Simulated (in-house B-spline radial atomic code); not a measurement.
Inner levels of lawrencium as electrons are removed. A shift is the extra binding of the orbital against the neutral atom ([Rn] 5f14 7s2 7p1). The density at the nucleus is averaged over the nuclear charge. Computed with an all-electron radial atomic-structure program (B-spline basis): Dirac-Hartree-Fock, average of the configuration, finite nuclei.

```json
{"ion": "Lr40+", "configuration": "[Kr] 4d10 4f14 5s2 5p1", "shift of 3s1/2 (eV)": "1386.25", "shift of 4p1/2 (eV)": "1329.12", "shift of 2p1/2 (eV)": "1424.01", "radius of 3s1/2 (bohr)": "0.12303", "radius of 4p1/2 (bohr)": "0.25963", "radius of 2p1/2 (bohr)": "0.037375", "Σ<r²> (bohr²)": "4.1596", "change of density at nucleus (bohr⁻³)": "3071.2"}
{"ion": "Lr41+", "configuration": "[Kr] 4d10 4f14 5s2", "shift of 3s1/2 (eV)": "1442.4", "shift of 4p1/2 (eV)": "1381.17", "shift of 2p1/2 (eV)": "1484.36", "radius of 3s1/2 (bohr)": "0.12301", "radius of 4p1/2 (bohr)": "0.25946", "radius of 2p1/2 (bohr)": "0.037374", "Σ<r²> (bohr²)": "3.8204", "change of density at nucleus (bohr⁻³)": "3031.6"}
{"ion": "Lr42+", "configuration": "[Kr] 4d10 4f14 5s1", "shift of 3s1/2 (eV)": "1501.54", "shift of 4p1/2 (eV)": "1436.9", "shift of 2p1/2 (eV)": "1548.57", "radius of 3s1/2 (bohr)": "0.12301", "radius of 4p1/2 (bohr)": "0.25922", "radius of 2p1/2 (bohr)": "0.037371", "Σ<r²> (bohr²)": "3.5323", "change of density at nucleus (bohr⁻³)": "-20009.5"}
{"ion": "Lr43+", "configuration": "[Kr] 4d10 4f14", "shift of 3s1/2 (eV)": "1561.2", "shift of 4p1/2 (eV)": "1493.05", "shift of 2p1/2 (eV)": "1613.44", "radius of 3s1/2 (bohr)": "0.123", "radius of 4p1/2 (bohr)": "0.25898", "radius of 2p1/2 (bohr)": "0.037369", "Σ<r²> (bohr²)": "3.2493", "change of density at nucleus (bohr⁻³)": "-43622.8"}
{"ion": "Lr44+", "configuration": "[Kr] 4d10 4f13", "shift of 3s1/2 (eV)": "1653.46", "shift of 4p1/2 (eV)": "1572.59", "shift of 2p1/2 (eV)": "1705.15", "radius of 3s1/2 (bohr)": "0.12297", "radius of 4p1/2 (bohr)": "0.25814", "radius of 2p1/2 (bohr)": "0.03737", "Σ<r²> (bohr²)": "3.1247", "change of density at nucleus (bohr⁻³)": "-42325.1"}
{"ion": "Lr45+", "configuration": "[Kr] 4d10 4f12", "shift of 3s1/2 (eV)": "1747.11", "shift of 4p1/2 (eV)": "1653.02", "shift of 2p1/2 (eV)": "1798.33", "radius of 3s1/2 (bohr)": "0.12294", "radius of 4p1/2 (bohr)": "0.25729", "radius of 2p1/2 (bohr)": "0.037371", "Σ<r²> (bohr²)": "3.0039", "change of density at nucleus (bohr⁻³)": "-40983.9"}
{"ion": "Lr46+", "configuration": "[Kr] 4d10 4f11", "shift of 3s1/2 (eV)": "1842.13", "shift of 4p1/2 (eV)": "1734.35", "shift of 2p1/2 (eV)": "1892.98", "radius of 3s1/2 (bohr)": "0.1229", "radius of 4p1/2 (bohr)": "0.25643", "radius of 2p1/2 (bohr)": "0.037373", "Σ<r²> (bohr²)": "2.8868", "change of density at nucleus (bohr⁻³)": "-39599.1"}
{"ion": "Lr47+", "configuration": "[Kr] 4d10 4f10", "shift of 3s1/2 (eV)": "?", "shift of 4p1/2 (eV)": "?", "shift of 2p1/2 (eV)": "?", "radius of 3s1/2 (bohr)": "?", "radius of 4p1/2 (bohr)": "?", "radius of 2p1/2 (bohr)": "?", "Σ<r²> (bohr²)": "?", "change of density at nucleus (bohr⁻³)": "?"}
{"ion": "Lr48+", "configuration": "[Kr] 4d10 4f9", "shift of 3s1/2 (eV)": "2036.27", "shift of 4p1/2 (eV)": "1899.64", "shift of 2p1/2 (eV)": "2086.65", "radius of 3s1/2 (bohr)": "0.12283", "radius of 4p1/2 (bohr)": "0.25469", "radius of 2p1/2 (bohr)": "0.037375", "Σ<r²> (bohr²)": "2.6631", "change of density at nucleus (bohr⁻³)": "-36698.9"}
{"ion": "Lr49+", "configuration": "[Kr] 4d10 4f8", "shift of 3s1/2 (eV)": "2135.37", "shift of 4p1/2 (eV)": "1983.59", "shift of 2p1/2 (eV)": "2185.68", "radius of 3s1/2 (bohr)": "0.12279", "radius of 4p1/2 (bohr)": "0.25382", "radius of 2p1/2 (bohr)": "0.037377", "Σ<r²> (bohr²)": "2.5562", "change of density at nucleus (bohr⁻³)": "-35183.4"}
{"ion": "Lr50+", "configuration": "[Kr] 4d10 4f7", "shift of 3s1/2 (eV)": "?", "shift of 4p1/2 (eV)": "?", "shift of 2p1/2 (eV)": "?", "radius of 3s1/2 (bohr)": "?", "radius of 4p1/2 (bohr)": "?", "radius of 2p1/2 (bohr)": "?", "Σ<r²> (bohr²)": "?", "change of density at nucleus (bohr⁻³)": "?"}
{"ion": "Lr51+", "configuration": "[Kr] 4d10 4f6", "shift of 3s1/2 (eV)": "2337.6", "shift of 4p1/2 (eV)": "2154.07", "shift of 2p1/2 (eV)": "2388.11", "radius of 3s1/2 (bohr)": "0.1227", "radius of 4p1/2 (bohr)": "0.25205", "radius of 2p1/2 (bohr)": "0.037379", "Σ<r²> (bohr²)": "2.3515", "change of density at nucleus (bohr⁻³)": "-32021.2"}
{"ion": "Lr52+", "configuration": "[Kr] 4d10 4f5", "shift of 3s1/2 (eV)": "?", "shift of 4p1/2 (eV)": "?", "shift of 2p1/2 (eV)": "?", "radius of 3s1/2 (bohr)": "?", "radius of 4p1/2 (bohr)": "?", "radius of 2p1/2 (bohr)": "?", "Σ<r²> (bohr²)": "?", "change of density at nucleus (bohr⁻³)": "?"}
{"ion": "Lr53+", "configuration": "[Kr] 4d10 4f4", "shift of 3s1/2 (eV)": "2545.15", "shift of 4p1/2 (eV)": "2327.95", "shift of 2p1/2 (eV)": "2596.35", "radius of 3s1/2 (bohr)": "0.1226", "radius of 4p1/2 (bohr)": "0.25026", "radius of 2p1/2 (bohr)": "0.037382", "Σ<r²> (bohr²)": "2.1582", "change of density at nucleus (bohr⁻³)": "-28684.2"}
```

Q: Fill in the row of Lr47+.

A: shift of 3s1/2 (eV): 1938.52; shift of 4p1/2 (eV): 1816.56; shift of 2p1/2 (eV): 1989.08; radius of 3s1/2 (bohr): 0.12287; radius of 4p1/2 (bohr): 0.25556; radius of 2p1/2 (bohr): 0.037374; Σ<r²> (bohr²): 2.7733; change of density at nucleus (bohr⁻³): -38170.8.

Q: Fill in the row of Lr50+.

A: shift of 3s1/2 (eV): 2235.82; shift of 4p1/2 (eV): 2068.4; shift of 2p1/2 (eV): 2286.17; radius of 3s1/2 (bohr): 0.12274; radius of 4p1/2 (bohr): 0.25293; radius of 2p1/2 (bohr): 0.037378; Σ<r²> (bohr²): 2.4524; change of density at nucleus (bohr⁻³): -33624.2.

Q: Fill in the row of Lr52+.

A: shift of 3s1/2 (eV): 2440.72; shift of 4p1/2 (eV): 2240.59; shift of 2p1/2 (eV): 2491.5; radius of 3s1/2 (bohr): 0.12265; radius of 4p1/2 (bohr): 0.25116; radius of 2p1/2 (bohr): 0.037381; Σ<r²> (bohr²): 2.2535; change of density at nucleus (bohr⁻³): -30374.7.

Cost: 15 timed runs behind this took 0.54 to 3.3 s of wall time each (median 0.88 s), on one thread (processor not recorded).
